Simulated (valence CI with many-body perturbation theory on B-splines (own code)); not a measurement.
# Cn³⁰⁺ in brief

Calculated by relativistic CI+MBPT: four valence electrons over a frozen Dirac-Fock core [Xe] 4f14 5d10, radial functions for each j: 7 s, 7 p, 7 d, 7 f, 4 g, 2 h, with the one-electron correlation potential Σ1, the two-electron term Σ2, the three-electron term Σ3, Breit, model QED; selected CI, second order for the rest, scaled by the run's own slope (own B-spline code, finite nucleus).

The last digits are not significant, and no measured levels were compared; by estimate large intervals hold to a few tenths of a per cent, small ones and those within an open d or f shell to about a per cent. The start configuration was taken from a lighter ion of the sequence.

Levels are named by their leading jj configuration (3d3/2^4 stands for four electrons in 3d with j = 3/2), which in mixed levels can hold well under half, so a name can repeat and another be missing.

Rates and lifetimes use the calculated energies. Strong lines usually hold to 10 to 20 %, long lifetimes can be off by a factor of two.

Question: What is the ground level?

Answer: (5f5/2^4) J=4, composition 43 % 5f4 5I + 37 % 5f4 3H + 8 % 5f4 1G, g = 0.761.

Question: How well does LS coupling describe the low levels?

Answer: Among the lowest 20 levels the leading LS term, summed over configurations, holds 42 % on average. For single configurations the figures are 42 % in LS and 94 % in jj coupling. Terms mix most in the J = 5 level at 94522 cm⁻¹, where the leading one holds 25 %.

Question: Name the longest-lived excited levels whose lifetime is computed, and their main decay.

Answer: (5f5/2^4) J=2 at 20491 cm⁻¹ lives 112 s, mostly by E2 to (5f5/2^4) J=4; (5f5/2^3 5f7/2) J=8 at 81023 cm⁻¹ lives 3.89 s, mostly by M1 to (5f5/2^3 5f7/2) J=7; (5f5/2^3 5f7/2) J=7 at 77939 cm⁻¹ lives 601 ms, mostly by M1 to (5f5/2^3 5f7/2) J=6.

Question: What is the ionisation energy?

Answer: 835.26 eV.

Question: Where does the other parity begin?

Answer: At (5f5/2^3 6s) J=4, 61169 cm⁻¹.

Time and hardware: the calculation behind this took 4.1 min on one thread of Intel Xeon at 2.3 GHz. The host was shared with other jobs, which can slow a run.
